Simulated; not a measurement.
Values are calculated unless marked as measured or tabulated.
Ionisation ladder of krypton, from Kr I to Kr XXII. Each ion is in the ground configuration listed by NIST, and IE = E(next ion) - E(this ion). Code: a radial shooting solver on a logarithmic mesh with Libxc functionals. Model: scalar-relativistic Kohn-Sham, r2SCAN, spin-polarised, spherical densities, finite nucleus; open shells are filled with parallel spins first; meta-GGA in the generalised Kohn-Sham scheme; Fermi nuclear charge, rms radius 4.1884 fm.

[
 {"species": "Kr I", "configuration": "[Kr]", "E (hartree)": "-2790.72841", "IE, Delta-SCF (eV)": "14.435", "-e(HOMO) (eV)": "9.651", "HOMO": "4p", "<r> HOMO (bohr)": "1.93", "IE, NIST (eV)": "14.000", "kind": "exp.", "error (eV)": "+0.435"},
 {"species": "Kr II", "configuration": "[Ar] 3d10 4s2 4p5", "E (hartree)": "-2790.19793", "IE, Delta-SCF (eV)": "24.569", "-e(HOMO) (eV)": "19.384", "HOMO": "4p down", "<r> HOMO (bohr)": "1.83", "IE, NIST (eV)": "24.360", "kind": "exp.", "error (eV)": "+0.209"},
 {"species": "Kr III", "configuration": "[Ar] 3d10 4s2 4p4", "E (hartree)": "-2789.29503", "IE, Delta-SCF (eV)": "35.171", "-e(HOMO) (eV)": "29.846", "HOMO": "4p down", "<r> HOMO (bohr)": "1.74", "IE, NIST (eV)": "35.84", "kind": "exp.", "error (eV)": "-0.667"},
 {"species": "Kr IV", "configuration": "[Ar] 3d10 4s2 4p3", "E (hartree)": "-2788.00250", "IE, Delta-SCF (eV)": "51.726", "-e(HOMO) (eV)": "45.411", "HOMO": "4p up", "<r> HOMO (bohr)": "1.65", "IE, NIST (eV)": "50.9", "kind": "exp.", "error (eV)": "+0.876"},
 {"species": "Kr V", "configuration": "[Ar] 3d10 4s2 4p2", "E (hartree)": "-2786.10162", "IE, Delta-SCF (eV)": "64.629", "-e(HOMO) (eV)": "58.136", "HOMO": "4p up", "<r> HOMO (bohr)": "1.59", "IE, NIST (eV)": "64.7", "kind": "semi-emp.", "error (eV)": "-0.061"},
 {"species": "Kr VI", "configuration": "[Ar] 3d10 4s2 4p1", "E (hartree)": "-2783.72653", "IE, Delta-SCF (eV)": "77.637", "-e(HOMO) (eV)": "71.165", "HOMO": "4p up", "<r> HOMO (bohr)": "1.54", "IE, NIST (eV)": "78.5", "kind": "semi-emp.", "error (eV)": "-0.853"},
 {"species": "Kr VII", "configuration": "[Ar] 3d10 4s2", "E (hartree)": "-2780.87344", "IE, Delta-SCF (eV)": "109.03", "-e(HOMO) (eV)": "102.58", "HOMO": "4s", "<r> HOMO (bohr)": "1.37", "IE, NIST (eV)": "109.13", "kind": "theory", "error (eV)": "-0.1"},
 {"species": "Kr VIII", "configuration": "[Ar] 3d10 4s1", "E (hartree)": "-2776.86662", "IE, Delta-SCF (eV)": "126.45", "-e(HOMO) (eV)": "119.81", "HOMO": "4s up", "<r> HOMO (bohr)": "1.33", "IE, NIST (eV)": "125.80", "kind": "exp.", "error (eV)": "+0.6"},
 {"species": "Kr IX", "configuration": "[Ar] 3d10", "E (hartree)": "-2772.21977", "IE, Delta-SCF (eV)": "234.28", "-e(HOMO) (eV)": "216.51", "HOMO": "3d", "<r> HOMO (bohr)": "0.540", "IE, NIST (eV)": "233", "kind": "semi-emp.", "error (eV)": "+1.3"},
 {"species": "Kr X", "configuration": "[Ar] 3d9", "E (hartree)": "-2763.60998", "IE, Delta-SCF (eV)": "270.97", "-e(HOMO) (eV)": "252.41", "HOMO": "3d down", "<r> HOMO (bohr)": "0.526", "IE, NIST (eV)": "268", "kind": "theory", "error (eV)": "+3.0"},
 {"species": "Kr XI", "configuration": "[Ar] 3d8", "E (hartree)": "-2753.65216", "IE, Delta-SCF (eV)": "309.15", "-e(HOMO) (eV)": "289.87", "HOMO": "3d down", "<r> HOMO (bohr)": "0.512", "IE, NIST (eV)": "308", "kind": "theory", "error (eV)": "+1.2"},
 {"species": "Kr XII", "configuration": "[Ar] 3d7", "E (hartree)": "-2742.29109", "IE, Delta-SCF (eV)": "348.71", "-e(HOMO) (eV)": "328.77", "HOMO": "3d down", "<r> HOMO (bohr)": "0.500", "IE, NIST (eV)": "350", "kind": "theory", "error (eV)": "-1.3"},
 {"species": "Kr XIII", "configuration": "[Ar] 3d6", "E (hartree)": "-2729.47640", "IE, Delta-SCF (eV)": "389.45", "-e(HOMO) (eV)": "368.97", "HOMO": "3d down", "<r> HOMO (bohr)": "0.488", "IE, NIST (eV)": "391", "kind": "theory", "error (eV)": "-1.5"},
 {"species": "Kr XIV", "configuration": "[Ar] 3d5", "E (hartree)": "-2715.16426", "IE, Delta-SCF (eV)": "449.03", "-e(HOMO) (eV)": "426.75", "HOMO": "3d up", "<r> HOMO (bohr)": "0.470", "IE, NIST (eV)": "446", "kind": "theory", "error (eV)": "+3.0"},
 {"species": "Kr XV", "configuration": "[Ar] 3d4", "E (hartree)": "-2698.66258", "IE, Delta-SCF (eV)": "494.63", "-e(HOMO) (eV)": "471.69", "HOMO": "3d up", "<r> HOMO (bohr)": "0.460", "IE, NIST (eV)": "492", "kind": "theory", "error (eV)": "+2.6"},
 {"species": "Kr XVI", "configuration": "[Ar] 3d3", "E (hartree)": "-2680.48508", "IE, Delta-SCF (eV)": "541.53", "-e(HOMO) (eV)": "517.96", "HOMO": "3d up", "<r> HOMO (bohr)": "0.451", "IE, NIST (eV)": "540", "kind": "theory", "error (eV)": "+1.5"},
 {"species": "Kr XVII", "configuration": "[Ar] 3d2", "E (hartree)": "-2660.58438", "IE, Delta-SCF (eV)": "589.61", "-e(HOMO) (eV)": "565.47", "HOMO": "3d up", "<r> HOMO (bohr)": "0.442", "IE, NIST (eV)": "591", "kind": "theory", "error (eV)": "-1.4"},
 {"species": "Kr XVIII", "configuration": "[Ar] 3d1", "E (hartree)": "-2638.91660", "IE, Delta-SCF (eV)": "638.74", "-e(HOMO) (eV)": "614.12", "HOMO": "3d up", "<r> HOMO (bohr)": "0.433", "IE, NIST (eV)": "640", "kind": "theory", "error (eV)": "-1.3"},
 {"species": "Kr XIX", "configuration": "[Ar]", "E (hartree)": "-2615.44344", "IE, Delta-SCF (eV)": "791.22", "-e(HOMO) (eV)": "768.66", "HOMO": "3p", "<r> HOMO (bohr)": "0.465", "IE, NIST (eV)": "785.32", "kind": "semi-emp.", "error (eV)": "+5.9"},
 {"species": "Kr XX", "configuration": "[Ne] 3s2 3p5", "E (hartree)": "-2586.36669", "IE, Delta-SCF (eV)": "836.59", "-e(HOMO) (eV)": "814.11", "HOMO": "3p down", "<r> HOMO (bohr)": "0.460", "IE, NIST (eV)": "832", "kind": "semi-emp.", "error (eV)": "+5.0"},
 {"species": "Kr XXI", "configuration": "[Ne] 3s2 3p4", "E (hartree)": "-2555.62239", "IE, Delta-SCF (eV)": "881.34", "-e(HOMO) (eV)": "859.36", "HOMO": "3p down", "<r> HOMO (bohr)": "0.455", "IE, NIST (eV)": "883", "kind": "semi-emp.", "error (eV)": "-1.5"},
 {"species": "Kr XXII", "configuration": "[Ne] 3s2 3p3", "E (hartree)": "-2523.23371", "IE, Delta-SCF (eV)": "946.92", "-e(HOMO) (eV)": "923.03", "HOMO": "3p up", "<r> HOMO (bohr)": "0.448", "IE, NIST (eV)": "945", "kind": "semi-emp.", "error (eV)": "+1.9"}
]

Reference values: NIST Atomic Spectra Database (exp. = measured, semi-emp. = semi-empirical, theory = theoretical value adopted there). Errors are taken from the NIST values before rounding. The ionisation energy per charge of the ion left behind rises most, in proportion, at Kr IX ([Ar] 3d10), from 15.806 to 26.032 eV. Against the entries that are not theoretical the mean signed error is +0.4 % and the largest +3.1 %. Open shells are spherical and high-spin; term and fine-structure splittings are not resolved.

Time and hardware: 23 timed runs behind this took 0.1 to 3.6 s of wall time each (median 0.15 s), on one thread (processor not recorded).
